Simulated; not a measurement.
Values are calculated unless marked as measured or tabulated.
Question: These are the eigenvalues of the occupied orbitals of an atom or ion with whole-number occupations (hartree). Code: a radial shooting solver on a logarithmic mesh with Libxc functionals. Model: Dirac Kohn-Sham, PBEsol, spin-unpolarised, spherical densities, point nucleus.

1s1/2: -3927.463
2s1/2: -724.7163
2p1/2: -697.9792
2p3/2: -578.5537
3s1/2: -181.0934
3p1/2: -168.9820
3p3/2: -141.7132
3d3/2: -122.3451
3d5/2: -116.7209
4s1/2: -45.39624
4p1/2: -40.00516
4p3/2: -33.01619
4d3/2: -24.37411
4d5/2: -23.07909
4f5/2: -11.75060
4f7/2: -11.42441
5s1/2: -10.17729
5p1/2: -8.14885
5p3/2: -6.57695
5d3/2: -3.62739
5d5/2: -3.40001
6s1/2: -2.04266
6p1/2: -1.47435
6p3/2: -1.21683
7p1/2: -0.43103
7p3/2: -0.38947

Which element is it, and in what charge state? The configuration may be excited. Open shells, if any, are shared by 2j + 1.

Answer: Z = 89, actinium, charge +2: Ac2+ in [Rn] 7p1. The list shows which subshells hold electrons but not how many an open one holds; the 1s level, -3927.5 hartree, gives Z - s = 88.6 by -(Z - s)^2/2, which with screening and relativity narrows Z to a few neighbours, and the depths of the outer levels then fix element, charge and occupations together.

Timing: the calculation behind this took 0.22 s (wall time) on one thread (processor not recorded).
